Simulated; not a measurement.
The tungsten ion W5+, 69 electrons, occupied as [Xe] 4f14 6p1 (not the ground configuration).

Calculated with a radial shooting solver on a logarithmic mesh with Libxc functionals: scalar-relativistic Kohn-Sham, r2SCAN, spin-polarised, spherical densities, finite nucleus; open shells are filled with parallel spins first (spin-orbit coupling, left out, can overturn this in heavy ions); meta-GGA in the generalised Kohn-Sham scheme; Fermi nuclear charge, rms radius 5.3658 fm.

Energy parts (eV):
total: -439083.66
kinetic: 483688.94
electron-nucleus: -1081067.34
Hartree: 167033.96
exchange-correlation: -8739.22

Orbitals (lengths in bohr, moments of r in powers of bohr):
orbital	occ.	eigenvalue (eV)	<r>	<r^4>	<1/r>
1s up	1	-69628.41	0.01835	5.826e-07	87.05
1s down	1	-69628.38	0.01835	5.826e-07	87.05
2s up	1	-12098.32	0.07755	0.00008758	20.37
2s down	1	-12098.31	0.07755	0.00008758	20.37
2p up	3	-10586.97	0.06944	0.00006883	18.45
2p down	3	-10586.95	0.06944	0.00006884	18.45
3s up	1	-2846.438	0.2008	0.003208	7.555
3s down	1	-2846.431	0.2008	0.003208	7.555
3p up	3	-2396.722	0.2011	0.003458	6.969
3p down	3	-2396.709	0.2011	0.003458	6.969
3d up	5	-1878.450	0.1824	0.002681	6.576
3d down	5	-1878.434	0.1824	0.002681	6.576
4s up	1	-644.6068	0.4497	0.07549	3.199
4s down	1	-644.5734	0.4497	0.07547	3.199
4p up	3	-496.4586	0.4779	0.1005	2.909
4p down	3	-496.4243	0.4778	0.1005	2.909
4d up	5	-307.6565	0.5114	0.1481	2.587
4d down	5	-307.6116	0.5113	0.1480	2.588
4f up	7	-98.6041	0.6003	0.4486	2.095
4f down	7	-98.5198	0.5996	0.4442	2.097
5s up	1	-144.6457	1.048	2.174	1.273
5s down	1	-144.5627	1.050	2.189	1.271
5p up	3	-106.5029	1.193	3.772	1.098
5p down	3	-106.4524	1.192	3.725	1.098
6p up	1	-41.6075	2.683	86.47	0.4758

The highest occupied level is 6p up at -41.607 eV. The spin density at the nucleus is 3.831 e/bohr^3 (1s -0.394, 2s 0.177, 3s 0.350, 4s 0.336, 5s 3.363). Spin moment in Bohr magnetons: 1. The electron density at the nucleus is 1.515e+06 e/bohr^3 (large components only).

The run behind this needed 0.22 s on one thread (processor not recorded).
